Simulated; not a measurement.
Reactions of `C[O][GeH]([F])[O]C`.

Computed with an electronic-structure code on PBE0-D4/def2-TZVP structures; ΔE is electronic, products minus reactants. CCSD(T)/CBS adds triple-zeta CCSD(T) − MP2 to the extrapolated MP2 energy (def2 sets, frozen cores). This one scheme is used for every species. DFT in def2-TZVPP. def2 core potentials past Kr. For Ge, In, Se, W, Zr outer-core shells are correlated without core-valence functions, which leaves a few kJ/mol of doubt a bond. Scalar relativity is left out up to krypton. One conformer a species, not always the lowest. Close contacts that the SMILES don't draw, and that count in the energies: Se···Al 2.72 Å in `[OH][AlH][CH2][SeH]`.

| reaction | CCSD(T)/CBS(def2) (eV) |
| --- | --- |
| `C[O][GeH]([F])[O]C` + `[OH][AlH][CH2][SeH]` → `C[O][GeH]([F])[SeH]` + `CO[CH2][AlH][OH]` | 0.60 |
| `C[O][GeH]([F])[O]C` + `[OH][InH][OH]` → `C[O][GeH]([OH])[O]C` + `[OH][InH][F]` | ? |
| `C[O][GeH]([F])[O]C` + `CC(C)[NH][Zr]([F])([F])[NH]C(C)C` → `C[O][GeH]([NH]C(C)C)[O]C` + `CC(C)[NH][Zr]([F])([F])[F]` | -0.45 |
| `C[O][GeH]([F])[O]C` + `C#[C][Zr]([OH])([OH])[F]` → `C#[C][Zr]([OH])([F])[O]C` + `C[O][GeH]([OH])[F]` | -0.14 |
| `C[O][GeH]([F])[O]C` + `C=CCC=O` → `C=C[CH2][Ge]([F])([O]C)[O]C` + `C=O` | -0.17 |
| `C[O][GeH]([F])[O]C` + `[F][W]([F])(=[S])=[S]` → `C[O][GeH]([F])[F]` + `C[O][W]([F])(=[S])=[S]` | -0.36 |
| `C[O][GeH]([F])[O]C` + `C=CS` → `C=CSC` + `C[O][GeH]([OH])[F]` | -0.58 |
| `C[O][GeH]([F])[O]C` + `CNCN` → `C[NH][GeH]([F])[O]C` + `COCN` | ? |
| `C[O][GeH]([F])[O]C` + `CO[SiH](F)S` → `C[O][GeH]([F])[SH]` + `CO[SiH](F)OC` | ? |
| `C[O][GeH]([F])[O]C` + `[Cl][Al]([Cl])[SeH]` → `C[O][GeH]([F])[SeH]` + `C[O][Al]([Cl])[Cl]` | -0.27 |

Q: Fill in the missing values. (Estimate.)

A: The calculation gave: `C[O][GeH]([F])[O]C` + `[OH][InH][OH]` → `C[O][GeH]([OH])[O]C` + `[OH][InH][F]`: +0.01 eV; `C[O][GeH]([F])[O]C` + `CNCN` → `C[NH][GeH]([F])[O]C` + `COCN`: +0.21 eV; `C[O][GeH]([F])[O]C` + `CO[SiH](F)S` → `C[O][GeH]([F])[SH]` + `CO[SiH](F)OC`: -0.67 eV.

Largest T1 diagnostic: 0.022, for `[F][W]([F])(=[S])=[S]`.

Wall times of runs on species here (4 to 27 atoms): PBE0-D4/def2-TZVPP single point (29 runs), 0.35 to 8.5 s each on 2 to 10 threads, plus one NVIDIA H100 GPU for 9 of the runs; PBE0-D4/def2-TZVP vibrational analysis (15 runs), 4 s to 3.4 min each on 2 to 8 threads, plus one NVIDIA H100 GPU for one of the runs. They ran on various AMD EPYC, Arm Neoverse and Intel Xeon processors (where recorded). Some hosts and some GPUs were shared with other jobs. The program was a development build.
